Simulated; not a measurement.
Reactions of `BN([SiH2]C)[SiH](C)C`.

Gas-phase electronic energies from the program, PBE0-D4/def2-TZVP geometries. CCSD(T)/CBS adds triple-zeta CCSD(T) − MP2 to the extrapolated MP2 energy (def2 sets, frozen cores). This one scheme is used for every species, atoms too. No spin–orbit coupling; open shells (•) take unrestricted orbitals. Spin–orbit coupling would lower the free atoms: a little for B, C, Si. Each species was taken in one conformer, which may not be the lowest.

Problem. Order these by ΔE at CCSD(T)/CBS, lowest first. (An estimate is asked.)
A. `BN([SiH2]C)[SiH](C)C` → B• + 3 C• + 14 H• + N• + 2 Si•
B. `BN([SiH2]C)[SiH](C)C` + silanol → `C[SiH2]O[SiH3]` + `BN[SiH](C)C`
C. `BN([SiH2]C)[SiH](C)C` + `S[SiH2]Cl` → `C[SiH](C)S[SiH2]Cl` + `BN[SiH2]C`
D. `BN([SiH2]C)[SiH](C)C` → `BN[SiH2]C` + `C[Si]C`
E. `BN([SiH2]C)[SiH](C)C` → `BN(C)[SiH2]C` + `C[SiH]`
F. `BN([SiH2]C)[SiH](C)C` + `[NH2][AlH2]` → `C[SiH](C)[NH][AlH2]` + `BN[SiH2]C`
G. `BN([SiH2]C)[SiH](C)C` + `BO` → `BO[SiH](C)C` + `BN[SiH2]C`
H. `BN([SiH2]C)[SiH](C)C` + `BN` → `BN[SiH](C)C` + `BN[SiH2]C`

Solution. B (-62.4 kJ/mol), G (-40.6 kJ/mol), C (-22.3 kJ/mol), F (-5.3 kJ/mol), H (+6.4 kJ/mol), D (+287.3 kJ/mol), E (+366.1 kJ/mol), A (+7777.4 kJ/mol).

Largest T1 diagnostic: 0.014, for B•.

Wall times of runs on species here (5 to 21 atoms): PBE0-D4/def2-TZVP relaxation (15 runs), 3.3 to 54 s each on 2 to 4 threads, plus one NVIDIA H100 GPU for 2 of the runs; PBE0-D4/def2-TZVP vibrational analysis (11 runs), 9 s to 6.1 min each on 2 to 4 threads. They ran on various AMD EPYC and Arm Neoverse processors (where recorded). Some hosts and some GPUs were shared, and the program was a development build.
